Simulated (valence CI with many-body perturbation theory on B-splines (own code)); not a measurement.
**Valence orbitals of Cn105+**

Method: configuration interaction combined with many-body perturbation theory (CI+MBPT): five valence electrons over a frozen Dirac-Fock core [He], radial functions for each j: 11 s, 11 p, 10 d, 8 f, 5 g, 2 h, with the one-electron correlation potential Σ1 (screened to all orders), the two-electron term Σ2, the three-electron term Σ3, Breit, model QED; selected single and double excitations, second order for the rest, scaled by the run's own slope (own B-spline code, finite nucleus).

No measured spectrum was set against this ion. As an estimate, large intervals hold to a few tenths of a per cent, small ones and those within an open d or f shell to about a per cent. Among the levels kept, up to 5000 cm⁻¹ of a level comes from second order outside the variational space, and about a tenth of that is noise between levels of different J, which matters for small intervals. The start configuration was taken from a lighter ion of the sequence.

These are the spectroscopic orbitals of the CI (the correlating ones are not listed), shaped by the core and the other valence electrons. h is the expectation value of the core's Dirac-Fock operator, without the valence repulsion; Σ1 is computed up to l = 3 at one energy for each symmetry, that of its lowest orbital but kept below the first core excitation, so for empty shells it is not the orbital's own correlation shift; Breit and QED include the response of the core, and the two lowest orbitals of each symmetry also the frequency dependence of Breit exchange, which makes a step in that column.

| Orbital | h (hartree) | Σ1 (cm⁻¹) | Breit (cm⁻¹) | QED (cm⁻¹) | ⟨r⟩ (bohr) |
| --- | --- | --- | --- | --- | --- |
| 2s1/2 | -2025.9 | -2555 | 595062 | 872346 | 0.03944 |
| 3s1/2 | -844.17 | -710 | 155434 | 240588 | 0.09778 |
| 4s1/2 | -453.29 | -281 | 58503 | 95000 | 0.1847 |
| 5s1/2 | -281.02 | -138 | 28347 | 46465 | 0.2999 |
| 6s1/2 | -190.78 | -77.2 | 15791 | 26012 | 0.4434 |
| 7s1/2 | -137.82 | -47.5 | 9673 | 15980 | 0.6152 |
| 2p1/2 | -2015.6 | -11034 | 1255834 | 221252 | 0.03047 |
| 3p1/2 | -841.63 | -2733 | 302831 | 45442 | 0.08929 |
| 4p1/2 | -452.32 | -1055 | 107973 | 17066 | 0.1766 |
| 5p1/2 | -280.56 | -511 | 51778 | 8201 | 0.2921 |
| 6p1/2 | -190.52 | -285 | 28701 | 4554 | 0.4360 |
| 7p1/2 | -137.66 | -175 | 17532 | 2785 | 0.6081 |
| 2p3/2 | -1581 | -2338 | 208191 | 163333 | 0.04312 |
| 3p3/2 | -712.22 | -622 | 64361 | 43579 | 0.1081 |
| 4p3/2 | -398.98 | -251 | 43076 | 17592 | 0.2019 |
| 5p3/2 | -253.83 | -125 | 21800 | 8785 | 0.3242 |
| 6p3/2 | -175.32 | -71.2 | 12495 | 5000 | 0.4747 |
| 7p3/2 | -128.22 | -44.4 | 7812 | 3113 | 0.6534 |
| 3d3/2 | -711.11 | -239 | 7756 | 3977 | 0.09021 |
| 4d3/2 | -398.51 | -111 | 4383 | 2762 | 0.1844 |
| 5d3/2 | -253.59 | -58.5 | 1946 | 1626 | 0.3070 |
| 6d3/2 | -175.18 | -34.3 | 1179 | 999 | 0.4579 |
| 7d3/2 | -128.14 | -21.7 | 761 | 649 | 0.6369 |
| 3d5/2 | -684.08 | -152 | 2072 | 12834 | 0.09555 |
| 4d5/2 | -386.94 | -69.1 | 1195 | 6285 | 0.1910 |
| 5d5/2 | -247.66 | -36.4 | 601 | 3395 | 0.3150 |
| 6d5/2 | -171.76 | -21.4 | 367 | 2014 | 0.4674 |
| 7d5/2 | -125.98 | -13.5 | 238 | 1286 | 0.6480 |
| 4f5/2 | -386.81 | -14.6 | 39.6 | -1191 | 0.1634 |
| 5f5/2 | -247.6 | -8.6 | 33.4 | -539 | 0.2875 |
| 6f5/2 | -171.72 | -5.3 | 17.2 | -288 | 0.4401 |
| 7f5/2 | -125.96 | -3.5 | 12.1 | -172 | 0.6209 |
| 4f7/2 | -381.5 | -12.3 | 12.0 | 1268 | 0.1669 |
| 5f7/2 | -244.86 | -7.1 | 10.2 | 716 | 0.2915 |
| 6f7/2 | -170.13 | -4.4 | 5.2 | 436 | 0.4447 |
| 7f7/2 | -124.96 | -2.8 | 3.7 | 282 | 0.6262 |
| 5g7/2 | -244.84 |  | 0.1 | -419 | 0.2539 |
| 6g7/2 | -170.12 |  | 0.2 | -242 | 0.4072 |
| 7g7/2 | -124.95 |  | 0.1 | -152 | 0.5887 |
| 5g9/2 | -243.25 |  | 0.0 | 334 | 0.2566 |
| 6g9/2 | -169.2 |  | 0.1 | 197 | 0.4101 |
| 7g9/2 | -124.37 |  | 0.0 | 125 | 0.5920 |
| 6h9/2 | -169.19 |  |  |  | 0.3630 |
| 6h11/2 | -168.59 |  |  |  | 0.3651 |

Among the shells of the start configuration 2s2 2p3, Σ1 is largest in size for 2p1/2, where it is 0.0025 % of h.

Lowest root of each symmetry, sizes in configuration state functions:

| J | Parity | Roots | Reference | Variational | Second order | Change by selected CI (cm⁻¹) | Change by second order (cm⁻¹) |
| --- | --- | --- | --- | --- | --- | --- | --- |
| 1/2 | even | 16 | 97 | 31998 | 260302 | -86252 | -889 |
| 3/2 | even | 19 | 149 | 31993 | 596977 | -87214 | -2654 |
| 5/2 | even | 16 | 149 | 31998 | 807161 | -75108 | -2584 |
| 7/2 | even | 8 | 105 | 31977 | 780788 | -61224 | -2526 |
| 9/2 | even | 5 | 65 | 31986 | 494913 | -86211 | -491 |
| 1/2 | odd | 15 | 101 | 32000 | 270596 | -70007 | -958 |
| 3/2 | odd | 20 | 159 | 31996 | 582127 | -95942 | -1214 |
| 5/2 | odd | 14 | 151 | 32000 | 799060 | -63491 | -2905 |
| 7/2 | odd | 9 | 113 | 31998 | 891262 | -85882 | -1701 |
| 9/2 | odd | 3 | 65 | 31995 | 425868 | -55706 | -524 |
| 11/2 | odd | 2 | 33 | 31991 | 198430 | -86830 | -26 |

The calculation behind this took 44 s of wall time on one thread of AMD EPYC 9R45 (Zen 5). The host was shared with other jobs, which can slow a run.
